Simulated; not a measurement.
Reactions of C4H9ClFIn (`C[C](C)(C)[In]([F])[Cl]`).

Gas-phase electronic energies from the program, PBE0-D4/def2-TZVP geometries. CBS: MP2 limit from def2 TZ/QZ plus the TZ coupled-cluster correction, frozen cores. DFT in def2-TZVPP. B3LYP here is the variant with VWN-RPA as its local correlation; programs differ in this. Elements past krypton have def2 core potentials. For Ga, In outer-core shells are correlated without core-valence functions, which leaves a few kJ/mol of doubt a bond. Scalar relativity is left out up to krypton. One conformer a species, not always the lowest.

| reaction | PBE-D4 (eV) | CCSD/CBS(def2) (eV) | B3LYP-D4 (eV) | HF/CBS(def2) (eV) |
| --- | --- | --- | --- | --- |
| `C[C](C)(C)[In]([F])[Cl]` + `CC(C)(C)O[Si]O` → `CC(C)(C)O[Si]OC(C)(C)C` + `[F][InH][Cl]` | 0.44 | 0.49 | 0.33 | 0.18 |
| `C[C](C)(C)[In]([F])[Cl]` + `CC(C)(C)O` → `CC(C)(C)[O][In]([F])[Cl]` + `CC(C)C` | -0.30 | -0.36 | -0.37 | -0.54 |
| `C[C](C)(C)[In]([F])[Cl]` + `[OH][Ga]([F])[Cl]` → `CC(C)(C)[O][Ga]([F])[Cl]` + `[F][InH][Cl]` | 0.40 | 0.41 | 0.31 | 0.12 |
| `C[C](C)(C)[In]([F])[Cl]` + `O=C/C=C\O` → `[F][In-]1([Cl])[O]C=CC=[O+]1` + `CC(C)C` | -1.18 | -1.57 | -1.43 | -2.11 |
| `C[C](C)(C)[In]([F])[Cl]` + `CCN` → `C[CH2][In]([F])[Cl]` + `CC(C)(C)N` | -0.17 | -0.22 | -0.20 | -0.32 |

Problem. Give the CCSD(T)/CBS values in the same order. (Best estimate.)

Solution. The program gave: 0.51, -0.36, 0.44, -1.49, -0.20 eV.

Largest T1 diagnostic: 0.018, for `O=C/C=C\O`.

Wall times of runs on species here (4 to 29 atoms): PBE-D4/def2-TZVPP single point (14 runs), 0.9 to 15 s each on 2 to 4 threads, plus one NVIDIA H100 GPU for 6 of the runs; PBE0-D4/def2-TZVP vibrational analysis (9 runs), 14 s to 5.1 min each on 2 to 4 threads, plus one NVIDIA H100 GPU for 2 of the runs. They ran on various AMD EPYC, Arm Neoverse and Intel Xeon processors (where recorded). Some hosts and some GPUs were shared with other jobs. The program was a development build.
